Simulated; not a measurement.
Results of a calculation; reference values are marked as such.
Fe III, 24 electrons, occupied as [Ar] 3d6 (the NIST ground configuration).

Level of theory: scalar-relativistic Kohn-Sham, r2SCAN, spin-polarised, spherical densities, finite nucleus; open shells are filled with parallel spins first; meta-GGA in the generalised Kohn-Sham scheme; Fermi nuclear charge, rms radius 3.7377 fm (a radial shooting solver on a logarithmic mesh with Libxc functionals).

Energy parts (eV):
part                      energy
total                 -34610.612
kinetic                35026.557
electron-nucleus      -82331.501
Hartree                14206.846
exchange-correlation   -1512.514

Orbitals (lengths in bohr, moments of r in powers of bohr; r(90%) holds 90 % of the orbital's charge):
| orbital | occ. | eigenvalue (eV) | <r^2> | r(90%) |
|---|---|---|---|---|
| 1s up | 1 | -7041.155 | 0.004598 | 0.104 |
| 1s down | 1 | -7041.184 | 0.004598 | 0.104 |
| 2s up | 1 | -847.4210 | 0.08397 | 0.413 |
| 2s down | 1 | -844.9563 | 0.08361 | 0.412 |
| 2p up | 3 | -723.0257 | 0.06826 | 0.386 |
| 2p down | 3 | -721.1533 | 0.06788 | 0.385 |
| 3s up | 1 | -117.6994 | 0.7569 | 1.21 |
| 3s down | 1 | -112.0773 | 0.7647 | 1.22 |
| 3p up | 3 | -82.3842 | 0.8629 | 1.32 |
| 3p down | 3 | -76.7963 | 0.8776 | 1.33 |
| 3d up | 5 | -27.5396 | 1.426 | 1.80 |
| 3d down | 1 | -22.2892 | 1.650 | 1.96 |

The highest occupied level is 3d down at -22.289 eV. Spin moment in Bohr magnetons: 4.

The calculation behind this took 0.14 s (wall time) on one thread (processor not recorded).
